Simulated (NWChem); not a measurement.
System meant: C2H2O3; SMILES C1OC(O1)=O

Here is an NWChem input.

```
start job
memory heap 200 mb stack 900 mb global 1100 mb
geometry units angstroms noautoz
  O      0.000000     0.000000     1.748346
  C      0.000000     0.000000     0.573444
  O      0.000000    -1.008930    -0.343170
  C      0.000000     0.000000    -1.338144
  O      0.000000     1.008930    -0.343170
  H     -0.915054     0.000000    -1.950141
  H      0.915054     0.000000    -1.950141
end
basis spherical
  O library def2-svp
  C library def2-svp
  H library def2-svp
end
dft
  xc xpbe96 cpbe96
  iterations 4
  mulliken
end
task dft energy
```

End of the output:

```
    Atom       Charge   Shell Charges
 -----------   ------   -------------------------------------------------------
    1 O    8     8.08   1.97  0.92  0.64  2.68  1.85  0.03
    2 C    6     5.98   1.96  0.58  0.26  1.81  0.97  0.39
    3 O    8     8.08   1.97  0.93  0.60  2.69  1.84  0.03
    4 C    6     5.83   1.96  0.60  0.30  1.82  0.96  0.19
    5 O    8     8.08   1.97  0.93  0.60  2.69  1.84  0.03
    6 H    1     0.98   0.65  0.26  0.07
    7 H    1     0.98   0.65  0.26  0.07

 center of mass
 --------------
 x =   0.00000000 y =   0.00000000 z =   0.09869311

 moments of inertia (a.u.)
 ------------------
         421.809528573280           0.000000000000           0.000000000000
           0.000000000000         311.549498839758           0.000000000000
           0.000000000000           0.000000000000         122.314169914681

     Multipole analysis of the density
     ---------------------------------

     L   x y z        total         alpha         beta         nuclear
     -   - - -        -----         -----         ----         -------
     0   0 0 0     -0.000000    -19.000000    -19.000000     38.000000

     1   1 0 0      0.000000      0.000000      0.000000      0.000000
     1   0 1 0     -0.000000     -0.000000     -0.000000      0.000000
     1   0 0 1     -1.345759     -0.672880     -0.672880      0.000000

     2   2 0 0    -19.113639    -12.546957    -12.546957      5.980274
     2   1 1 0      0.000000      0.000000      0.000000      0.000000
     2   1 0 1      0.000000      0.000000      0.000000      0.000000
     2   0 2 0    -22.744923    -40.453488    -40.453488     58.162053
     2   0 1 1      0.000000      0.000000      0.000000      0.000000
     2   0 0 2    -20.315624    -93.472283    -93.472283    166.628942

 ------------------------------------------------------------------------
 dft energy failed                                                                                  0
 ------------------------------------------------------------------------
 ------------------------------------------------------------------------
  current input line :
    22: task dft energy
 ------------------------------------------------------------------------
 ------------------------------------------------------------------------
 This type of error is most commonly associated with calculations not reaching convergence criteria
 ------------------------------------------------------------------------
 For more information see the NWChem manual at https://nwchemgit.github.io

0:dft energy failed:Received an Error in Communication
```

### Question
Find the fault in this run and fix the input.

### Answer
The run did not converge; its last values are not results. Cause: the SCF was allowed too few iterations. This input runs:
```
start job
memory heap 200 mb stack 900 mb global 1100 mb
geometry units angstroms noautoz
  O      0.000000     0.000000     1.748346
  C      0.000000     0.000000     0.573444
  O      0.000000    -1.008930    -0.343170
  C      0.000000     0.000000    -1.338144
  O      0.000000     1.008930    -0.343170
  H     -0.915054     0.000000    -1.950141
  H      0.915054     0.000000    -1.950141
end
basis spherical
  * library def2-svp
end
dft
  xc xpbe96 cpbe96
  iterations 150
  mulliken
end
task dft energy
```
It converges to -302.52734 Ha (PBE/def2-SVP).
